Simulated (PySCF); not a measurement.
Molecule: `Cc1c[se]c(Cl)n1`, C₄H₄ClNSe.

Geometry (Å), atoms numbered from 1 in this order:
```xyz
11

C    -1.552   -0.689    0.220
C    -0.215   -0.029    0.152
C     0.006    1.255   -0.246
Se    1.813    1.695   -0.202
C     1.979   -0.102    0.406
Cl    3.487   -0.761    0.783
N     0.884   -0.750    0.503
H    -1.908   -0.925   -0.782
H    -2.279   -0.036    0.696
H    -1.465   -1.612    0.785
H    -0.745    1.958   -0.556
```

Frames of a GFN2-xTB Langevin trajectory at 300 K; GIAO PBE0/pcSseg-1 shieldings in PySCF 2.14.0 with density-fitted response routines, gas phase, non-relativistic; equivalent atoms averaged within each frame.

Scale: 13C (σref 186.93) and 1H (σref 31.72) against TMS; 77Se (σref 1758.31) against Me2Se; HCl for 35Cl (σref 949.78); 15N (σref 267.73) vs NH3 (reference shieldings calculated alike). The references are static minima.

Q: How do the shifts (ppm) fluctuate along the trajectory?

A: 
```
         time (fs)     C5     C2     C3    C1   Se4  Cl6     N7   H11  H8/H9/H10
               250  183.7  151.9  136.1  20.6  1008  323  370.5  7.46       2.37
               425  180.3  156.8  133.3  26.1   937  324  350.8  7.63       3.28
               625  180.1  161.8  132.0  21.0   751  306  377.6  7.24       2.43
               800  176.9  152.5  120.4  24.5   829  322  378.3  5.85       3.09
              1000  171.3  158.6  138.8  21.3   756  316  360.6  7.58       2.46
    mean of frames  178.5  156.3  132.1  22.7   856  318  367.5  7.15       2.73
standard deviation    4.7    4.2    7.1   2.4   113    7   11.8  0.74       0.43
```

5 frames give an uncertainty of the mean of about the standard deviation over 2.2 at best, since frames this close in time may not be independent; classical motion lacks zero-point vibration, and the reference would need the same averaging.

Run times: 5 timed runs behind this (PBE0/pcSseg-1 NMR shielding; inputs of 11 atoms) took 17 to 26 s of wall time each (median 18 s), on one thread of Intel Xeon Platinum 8581C. The hosts were shared with other jobs.
